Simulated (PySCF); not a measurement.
## How methods differ on the ionisation energy of Ra⁸⁴⁺

Ra⁸⁴⁺ [He] 2s2 (1S) → Ra⁸⁵⁺ [He] 2s1 (2S), as a difference of total energies. Computed with PySCF 2.14 in an uncontracted even-tempered set (18 s from 73 bohr⁻², ratio 2.2; 8 p from 110 bohr⁻², ratio 2.4; 5 d from 330 bohr⁻², ratio 2.4; 5 f from 500 bohr⁻², ratio 2.4; 4 g from 750 bohr⁻², ratio 2.4), with the spin-free X2C one-electron Hamiltonian (Gaussian nucleus). Correlated levels: nothing frozen; virtual orbitals above 40 to 60 times the deepest correlated orbital energy dropped. The calculations carry no spin-orbit coupling.

```tsv
method	ionisation energy (eV)
UHF	29100.2
LDA	29085.2
PBE0	29109.9
r2SCAN	29097.2
B2PLYP	29107.1
MP2 (all electrons)	29104.2
SCS-MP2 (all electrons)	29104.9
```

**Question.** Estimate what PBE gives.

**Answer.** 29112.7 eV, closest to PBE0 among the rows shown.

**Question.** Estimate what M06-L gives.

**Answer.** 29094.4 eV, closest to r2SCAN among the rows shown.

For this ion Breit and QED terms and the two-electron picture change, all absent here, outweigh the differences among the correlated methods.

For comparison: 29050 ± 200 eV (theoretical estimate listed by NIST; NIST Atomic Spectra Database, ionization energies).
